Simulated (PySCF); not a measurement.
Mass spectrum arithmetic for 3-methylbenzaldehyde

Species: `Cc1cccc(C=O)c1` (3-methylbenzaldehyde).

Calculated from tabulated atomic weights, isotope masses and abundances; no fragmentation.

**Question.** What are the average molar mass and the monoisotopic mass?

**Answer.** For C8H8O, with standard atomic weights, 8 × 12.011 + 1 × 15.999 + 8 × 1.008 = 120.151 g/mol. From the most abundant isotopes (12C, 16O, 1H), 8 × 12.000000 + 1 × 15.994915 + 8 × 1.007825 = 120.0575 u.

**Question.** Work out the cluster of the molecular ion M+•, one line a nominal mass.

**Answer.** 
| nominal mass | m/z (centroid) | relative intensity |
| --- | --- | --- |
| 120 | 120.0570 | 100.0 |
| 121 | 121.0604 | 8.8 |
| 122 | 122.0628 | 0.5 |

Lines under 0.1 % of the tallest are left out. One electron mass, 0.00055 u, is taken off.

**Question.** Elemental analysis, calculated?

**Answer.** C 79.97 %, O 13.32 %, H 6.71 %.

**Question.** Double-bond equivalents and nitrogen rule?

**Answer.** (2 × 8 + 2 + 0 − 8)/2 = 5; the structure has 1 ring and 4 π bonds. The nominal mass 120 is even, with 0 nitrogens, as the rule says.

**Question.** How much CO2 and H2O would complete combustion of 10.00 mg give?

**Answer.** 83.23 μmol of compound give 29.30 mg CO2 and 6.00 mg H2O.

**Question.** Resolve the fine structure: one atom at a time replaced by a minor isotope.

**Answer.** Intensity in % of the monoisotopic species:

```
isotope  mass shift (u)       m/z  intensity (%)
    13C        +1.00335  121.0603           8.65
    17O        +1.00422  121.0612           0.04
     2H        +1.00628  121.0632           0.09
    18O        +2.00425  122.0612           0.21
```

Species under 0.02 % are left out.

**Question.** What share of all molecules is the monoisotopic species?

**Answer.** 0.9893^8 × 0.99757 × 0.999885^8 = 91.45 %.

Cost: the PBE0-D3(BJ)/def2-SVP geometry optimisation behind this (17 atoms in its input) took 2.7 min (wall time) on one thread (processor not recorded).
